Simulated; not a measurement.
All-electron atom: Ho3+ in [Kr] 4d10 4f10 5p6 6s2 (not the ground configuration). Method: Dirac Kohn-Sham, PBE, spin-unpolarised, spherical densities, finite nucleus; open shells are shared between the two j in proportion to 2j + 1; Fermi nuclear charge, rms radius 5.2022 fm; computed with a radial shooting solver on a logarithmic mesh with Libxc functionals.

Normalised radial functions P(r) = r R(r) (large component), r in bohr:

r,4d5/2,5p3/2
0.000747,0.0000,0.0004
0.001004,0.0000,0.0008
0.00135,0.0000,0.0013
0.00183,0.0000,0.0024
0.00246,0.0001,0.0042
0.003308,0.0002,0.0072
0.004447,0.0005,0.0122
0.005979,0.0012,0.0206
0.008039,0.0029,0.0341
0.01089,0.0066,0.0557
0.01465,0.0146,0.0868
0.01969,0.0315,0.1288
0.02648,0.0654,0.1784
0.0356,0.1296,0.2235
0.04786,0.2407,0.2381
0.06486,0.4156,0.1827
0.0872,0.6275,0.0331
0.1172,0.8000,-0.1809
0.1576,0.7779,-0.3347
0.2119,0.3995,-0.2560
0.2849,-0.3268,0.0946
0.3862,-1.1054,0.4646
0.5192,-1.4381,0.4257
0.698,-1.2008,-0.0954
0.9385,-0.6854,-0.7181
1.262,-0.2627,-0.9843
1.71,-0.0597,-0.7733
2.299,-0.0076,-0.3842
3.091,-0.0004,-0.1163
4.156,0.0000,-0.0187
5.587,0.0000,-0.0013
7.512,0.0000,0.0000

4d5/2: eigenvalue -203.50 eV, 1 radial node at r = 0.252 bohr, <r> = 0.599 bohr, 90 % of the charge inside 0.900 bohr. 5p3/2: eigenvalue -63.536 eV, 3 radial nodes at r = 0.0916, 0.266, 0.668 bohr, <r> = 1.42 bohr, 90 % of the charge inside 2.06 bohr.

Time and hardware: the calculation behind this took 0.14 s on one thread (processor not recorded).
